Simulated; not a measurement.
These are frozen-core CCSD(T)/cc-pVTZ // B3LYP-D3(BJ)/def2-TZVP values and carry that method's errors.

Input:
```yaml
crystal:
  periodic: [false, false, false]
  atoms:
    - { symbol: N, position_ang: [-1.241201, -0.678715, 0.667494] }
    - { symbol: C, position_ang: [-0.258542, 0.308871, 0.248235] }
    - { symbol: N, position_ang: [-0.566619, 0.896288, -1.066646] }
    - { symbol: Si, position_ang: [1.430599, -0.564779, 0.190685] }
    - { symbol: H, position_ang: [-1.399597, -1.350624, -0.075667] }
    - { symbol: H, position_ang: [-2.133258, -0.249921, 0.888986] }
    - { symbol: H, position_ang: [-0.221645, 1.058765, 1.051548] }
    - { symbol: H, position_ang: [0.179345, 1.503915, -1.388169] }
    - { symbol: H, position_ang: [-1.413947, 1.455165, -1.023267] }
    - { symbol: H, position_ang: [2.427759, 0.299317, -0.493255] }
    - { symbol: H, position_ang: [1.900962, -0.846423, 1.56528] }
    - { symbol: H, position_ang: [1.296143, -1.831859, -0.565225] }
basis:
  gaussian: { orbitals: cc-pVTZ }
correlation:
  method: ccsd_t
```

Output:

```
Functional definition: HF
1340 factors; integrals over basis functions are off by at most 1.0e-3 eV
mean field evaluation 1: about -11980.0710 eV, gradient 3.9e1 eV
mean field evaluation 2: about -11980.2879 eV, gradient 3.9e1 eV
mean field evaluation 4: about -11983.9681 eV, gradient 3.7e0 eV
mean field evaluation 8: about -11984.0222 eV, gradient 1.6e-1 eV
mean field evaluation 16: about -11982.9853 eV, gradient 1.9e1 eV
mean field -11984.02230540 eV, -440.4046966615 hartree, gradient 1.4e-6 eV, S^2 0.000000; 0 other end points of the search recorded, 0 dependent functions left out
8 core orbitals not correlated
reference -11984.02230540 eV, -440.4046966615 hartree; 13, 13 occupied and 215, 215 virtual orbitals, 1340 factors
second order -20.07647792 eV of doubles, -0.00000000 eV of singles
cycle   1  -20.69619303 eV  change   -6.2e-1 eV  update   8.9e-2
cycle   2  -21.22604170 eV  change   -5.3e-1 eV  update   2.6e-2
cycle   3  -21.30350411 eV  change   -7.7e-2 eV  update   1.1e-2
cycle   4  -21.29648326 eV  change    7.0e-3 eV  update   2.9e-3
cycle   5  -21.29682967 eV  change   -3.5e-4 eV  update   1.4e-3
cycle   6  -21.29692270 eV  change   -9.3e-5 eV  update   4.0e-4
cycle   7  -21.29668331 eV  change    2.4e-4 eV  update   1.6e-4
cycle   8  -21.29665701 eV  change    2.6e-5 eV  update   6.0e-5
cycle   9  -21.29667062 eV  change   -1.4e-5 eV  update   2.1e-5
perturbative correction -0.80781999 eV, -0.0296868371 hartree
Total energy: -12006.12679601 eV, -441.2170217084 hartree
```

Cost: roughly 3 core-minutes.
